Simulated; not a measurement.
A set of 12 reactions (redistribution), with CCSD(T)/CBS values in kJ/mol:

| reaction | ΔE |
| --- | --- |
| `[SH][Au]` + `F[SiH](Cl)[GeH3]` → `[Cl][Au]` + `F[SiH](S)[GeH3]` | 60.2 |
| `F[SiH](F)[SiH3]` + `N=C(O)[SiH2][SeH]` → `N=C(O)[SiH2][SiH3]` + `F[SiH](F)[SeH]` | -29.9 |
| `BC(F)[SiH2][SiH3]` + `F[CH2][AlH2]` → `BC(F)[SiH2]F` + `[AlH2][CH2][SiH3]` | -263.9 |
| `CC[O][InH2]` + `FB[SiH2][SiH3]` → `[SiH3][SiH2][InH2]` + `CCOBF` | -177.8 |
| `C[Si](C)(F)[AlH2]` + `BN([SiH3])CC` → `C[Si](C)(C)F` + `BN([SiH3])[CH2][AlH2]` | -74.8 |
| `[GeH3][SiH2][SiH2][SiH2][GeH2][GeH3]` + `FC[SiH3]` → `F[CH2][GeH2][GeH3]` + `[SiH3][SiH2][SiH2][SiH2][GeH3]` | 32.4 |
| `O[SiH2]I` + `OB[SiH](O)F` → `O[SiH](F)[SiH2]I` + `OBO` | -69.4 |
| `CO[SiH2]S[SiH2]O` + `CS[SiH](Cl)Cl` → `O[SiH2]S[SiH](Cl)Cl` + `CO[SiH2]SC` | 7.2 |
| `[CH3][GeH2][SiH2]Cl` + `CS[SiH2]O` → `O[SiH2]S[SiH2]Cl` + `[CH3][GeH2][CH3]` | -98.1 |
| `C[Si]SC` + `C[CH2][Ge][F]` → `CC[Si]C` + `C[S][Ge][F]` | 14.2 |
| `[CH3][GeH2][SiH2]P` + `CC[SiH2]C` → `CC[SiH2]P` + `C[SiH2][GeH2][CH3]` | 3.8 |
| `[SiH3][GeH2][GeH2][GeH3]` + `BCO` → `B[CH2][GeH2][SiH3]` + `[OH][GeH2][GeH3]` | -78.0 |

Program: an electronic-structure code. Geometries: PBE0-D4/def2-TZVP. ΔE: electronic, gas phase. CBS: MP2 limit from def2 TZ/QZ plus the TZ coupled-cluster correction, frozen cores. This one scheme is used for every species. DFT in def2-TZVPP. B3LYP here is the variant with VWN-RPA as its local correlation; programs differ in this. def2 core potentials past Kr. For Au, Ge, I, In, Se outer-core shells are correlated without core-valence functions, which leaves a few kJ/mol of doubt a bond. Scalar relativity is left out up to krypton. Each species was taken in one conformer, which may not be the lowest. Close contacts that the SMILES don't draw, and that count in the energies: H···Al 1.95 Å in `BN([SiH3])[CH2][AlH2]`; O···B 1.68 Å in `BCO`.

Q: Give the mean, mean absolute and largest difference (level minus CCSD(T)/CBS, kJ/mol) for: r2SCAN-D4, PBE0-D4, B3LYP-D4, ωB97M-V, B2PLYP, PBE0, B3LYP, SCS-MP2/def2-TZVPP, CCSD/def2-TZVPP, CCSD(T)/def2-TZVPP, HF/def2-QZVPP, HF/CBS(def2), MP2/CBS(def2), CCSD/CBS(def2). (Estimate.)

A: The calculation gave: 
```
             level  mean  mean absolute  largest
         r2SCAN-D4  -0.8            4.3     11.7
           PBE0-D4   1.2            7.1     24.6
          B3LYP-D4   1.0            4.4     14.7
           ωB97M-V  -2.0            3.8    -11.5
            B2PLYP  -0.3            2.3     -5.8
              PBE0   1.2            7.5     23.8
             B3LYP   1.1            5.6     13.7
SCS-MP2/def2-TZVPP  -1.1            3.8    -11.5
   CCSD/def2-TZVPP  -1.0            2.4     -9.6
CCSD(T)/def2-TZVPP  -0.4            1.7     -6.1
     HF/def2-QZVPP  -5.4           11.2    -26.0
      HF/CBS(def2)  -5.5           11.2    -25.9
     MP2/CBS(def2)  -1.9            5.5    -18.5
    CCSD/CBS(def2)  -0.7            1.7     -3.6
```

The largest T1 diagnostic in the set is 0.025, for `[SH][Au]` (customary mark 0.02).

CCSD(T)/CBS is a level of theory with its own doubt, and the functionals carry their triple-zeta basis error, so these figures describe this set and don't rank the functionals.

Wall times of runs on species here (2 to 20 atoms): PBE0-D4/def2-TZVPP single point (48 runs), 0.81 to 23 s each on 2 to 4 threads, plus one NVIDIA H100 GPU for 7 of the runs; B3LYP-D4/def2-TZVPP single point (48 runs), 1.1 to 34 s each on 2 to 4 threads, plus one NVIDIA H100 GPU for 7 of the runs; wB97M-V/def2-TZVPP single point (48 runs), 3.1 to 59 s each on 2 to 4 threads, plus one NVIDIA H100 GPU for 7 of the runs; MP2/def2-QZVPP single point (43 runs), 4.5 s to 1.9 min each on 2 to 4 threads, plus one NVIDIA H100 GPU for 11 of the runs; PBE0-D4/def2-TZVP relaxation (48 runs), 3 s to 2 min each on 2 to 4 threads, plus one NVIDIA H100 GPU for 10 of the runs; PBE0-D4/def2-TZVP vibrational analysis (31 runs), 8.5 s to 8.4 min each on 2 to 4 threads, plus one NVIDIA H100 GPU for 2 of the runs. They ran on various AMD EPYC, Arm Neoverse and Intel Xeon processors (where recorded). Some hosts and some GPUs were shared, so the times are rough. The program was a development build.
